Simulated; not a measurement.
Reactions of `CC(=N)CF`.

Gas-phase electronic energies from the program, PBE0-D4/def2-TZVP geometries. CBS: MP2 limit from def2 TZ/QZ plus the TZ coupled-cluster correction, frozen cores. This one scheme is used for every species. One conformer a species, not always the lowest.

(1) Order these by ΔE at CCSD(T)/CBS, lowest first. (An estimate is asked.)
A. `CC(=N)CF` + `O[SiH2][SiH3]` → `FCO[SiH2][SiH3]` + `CC=N`
B. `CC(=N)CF` + `CC=O` → `CC(=N)C(C)=O` + `CF`
C. `CC(=N)CF` + `[NH2][Al]([OH])[SiH3]` → `C[O][Al]([NH2])[SiH3]` + `N=CCF`
D. `CC(=N)CF` + `C=[CH][AlH2]` → `C=[C](C)[AlH2]` + `N=CCF`

Largest T1 diagnostic: 0.014, for `CC=O`.

Answers

(1) B (-0.16 eV), D (+0.22 eV), A (+0.41 eV), C (+0.91 eV).

Wall-clock times of runs on species here: PBE0-D4/def2-TZVP vibrational analysis (10 runs), 7.5 s to 3.7 min each. They ran on 2 to 4 threads of various AMD EPYC and Arm Neoverse processors (where recorded). Some shared hosts; development build.
